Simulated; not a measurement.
Born–Oppenheimer molecular dynamics of AlH6NO2 (10 atoms, charge 0, multiplicity 1). It starts at the highest image of a converged band. Of that band: Beside the main top the profile has a ripple of under 15 meV (maxima at images 2, 5), which may be a very shallow well or noise. A vibrational analysis at the climbing image gives one clearly imaginary mode, 1371i cm⁻¹: a first-order saddle point.

Computed with an electronic-structure code, RKS BHLYP-D4/def2-SVP.

```
ensemble                      : NVE (velocity Verlet)
time step                     : 0.5 fs
steps asked                   : 200
starting velocities drawn for : 300 K
seed                          : 11621
```

First frame:

```xyz
10
Properties=species:S:1:pos:R:3
Al -0.083 0.032 0.261
N -0.025 0.183 2.124
H -0.831 -0.036 2.693
H 0.824 -0.010 2.638
O 1.414 -0.411 -0.396
H 1.716 -0.428 -1.294
O -1.605 -0.419 -0.323
H -1.859 -0.803 -1.151
H -0.108 1.824 0.529
H -0.069 1.392 1.440
```

How far do the bonds stretch over the last three quarters of this one trajectory? (Pairs bonded in most of those frames.)


```
  bond  mean (Å)  spread (Å)  shortest  longest
Al1–N2     1.756       0.026      1.70     1.80
Al1–O5     1.693       0.040      1.63     1.76
Al1–O7     1.690       0.013      1.67     1.71
 N2–H3     1.008       0.024      0.97     1.04
 N2–H4     1.010       0.021      0.98     1.04
 O5–H6     0.949       0.008      0.93     0.96
 O7–H8     0.950       0.014      0.93     0.97
H9–H10     0.758       0.038      0.70     0.81
```

Mean temperature of the second half: 728 K. The conserved energy stayed within 0.31 meV per atom of its start (net change -0.026 meV per atom), so the integration is sound. The kinetic energy rose, since the run started high on the potential surface and went downhill. It ends in pieces (AlH4NO2 + H2), so much of that is their flight and rotation, not heat. A run of 0.1 ps of so small a system gives no equilibrium averages. The orbitals stay closed-shell, which can raise the energy where a bond breaks towards radicals; this wasn't checked here.

The run took 6.6 min on 2 threads of Arm Neoverse V1, with other jobs on the host, peak memory 0.17 GiB.
